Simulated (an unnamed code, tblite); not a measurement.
Cost and result up the ladder for Cu(CNMe)(SH) (C2H4CuNS) (9 atoms). Charge 0, multiplicity 1. Geometry: r2SCAN-D4/def2-SVP.

```xyz
9

Cu   -0.136   -1.860   -1.018
C     0.089   -0.320   -0.115
N     0.231    0.688    0.473
C     0.406    1.892    1.180
H     1.400    1.909    1.652
H    -0.361    1.987    1.963
H     0.324    2.749    0.494
S    -0.367   -3.704   -2.080
H    -1.586   -3.340   -2.548
```

The unnamed code on 4 threads of Arm Neoverse V1 on a shared host; xTB runs through tblite. Times are rough, summed over both states, and most runs start from the orbitals of an earlier one. PBE0-D4/def2-TZVP serves as the yardstick here, not as an exact answer. The other state is a triplet.

The xTB rows come from tblite.

xTB has no spin-polarisation term.

```csv
level,functions,wall time,vertical triplet (eV),difference from PBE0-D4/def2-TZVP (eV)
GFN1-xTB,38,-,3.41,-0.47
GFN2-xTB,34,-,3.31,-0.58
PBE-D4/def2-TZVP,199,13 s,3.73,-0.16
PBE0-D4/def2-TZVP (with forces),199,28 s,3.88,0.00
r2SCAN-D4/def2-TZVP,199,29 s,3.74,-0.14
```
